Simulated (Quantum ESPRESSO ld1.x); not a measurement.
Values are calculated unless marked as measured or tabulated.
No0.5+, configuration [Rn] 5f12.5 7s2 7p1 (fractional occupations, a model configuration). Level of theory: Dirac Kohn-Sham, revPBE, spin-unpolarised, spherical densities, point nucleus; open shells are shared between the two j in proportion to 2j + 1 (ld1.x of Quantum ESPRESSO 7.5).

Normalised radial functions P(r) = r R(r) (large component), r in bohr:

| r | 6p3/2 | 5f7/2 | 7p3/2 |
|---|---|---|---|
| 0.001827 | 0.0053 | 0.0000 | 0.0015 |
| 0.002557 | 0.0096 | 0.0000 | 0.0028 |
| 0.003549 | 0.0167 | 0.0000 | 0.0048 |
| 0.004927 | 0.0285 | 0.0000 | 0.0083 |
| 0.00684 | 0.0473 | 0.0001 | 0.0137 |
| 0.009495 | 0.0751 | 0.0002 | 0.0218 |
| 0.01318 | 0.1121 | 0.0006 | 0.0325 |
| 0.0183 | 0.1523 | 0.0021 | 0.0442 |
| 0.0254 | 0.1779 | 0.0063 | 0.0516 |
| 0.03526 | 0.1563 | 0.0183 | 0.0453 |
| 0.04934 | 0.0503 | 0.0501 | 0.0146 |
| 0.0685 | -0.1213 | 0.1204 | -0.0352 |
| 0.09509 | -0.2410 | 0.2511 | -0.0699 |
| 0.132 | -0.1319 | 0.4326 | -0.0380 |
| 0.1832 | 0.1885 | 0.5698 | 0.0550 |
| 0.2544 | 0.3260 | 0.4781 | 0.0940 |
| 0.3531 | -0.0410 | 0.0337 | -0.0139 |
| 0.4902 | -0.4733 | -0.6038 | -0.1369 |
| 0.6805 | -0.2354 | -1.0328 | -0.0582 |
| 0.9522 | 0.5208 | -1.0133 | 0.1617 |
| 1.322 | 0.9364 | -0.7078 | 0.2304 |
| 1.835 | 0.7613 | -0.3770 | 0.0397 |
| 2.547 | 0.3635 | -0.1536 | -0.2762 |
| 3.536 | 0.1027 | -0.0464 | -0.5011 |
| 4.909 | 0.0150 | -0.0092 | -0.4837 |
| 6.814 | 0.0009 | -0.0010 | -0.2926 |
| 9.46 | 0.0000 | 0.0000 | -0.1104 |
| 13.13 | 0.0000 | 0.0000 | -0.0215 |

6p3/2: eigenvalue -33.389 eV, 4 radial nodes at r = 0.0547, 0.153, 0.344, 0.761 bohr, <r> = 1.58 bohr, 90 % of the charge inside 2.29 bohr. 5f7/2: eigenvalue -18.848 eV, 1 radial node at r = 0.360 bohr, <r> = 1.02 bohr, 90 % of the charge inside 1.61 bohr. 7p3/2: eigenvalue -4.087 eV, 5 radial nodes at r = 0.0547, 0.152, 0.343, 0.746, 1.92 bohr, <r> = 4.77 bohr, 90 % of the charge inside 7.03 bohr.

Cost: the calculation behind this took 1 s of wall time on one thread (processor not recorded).
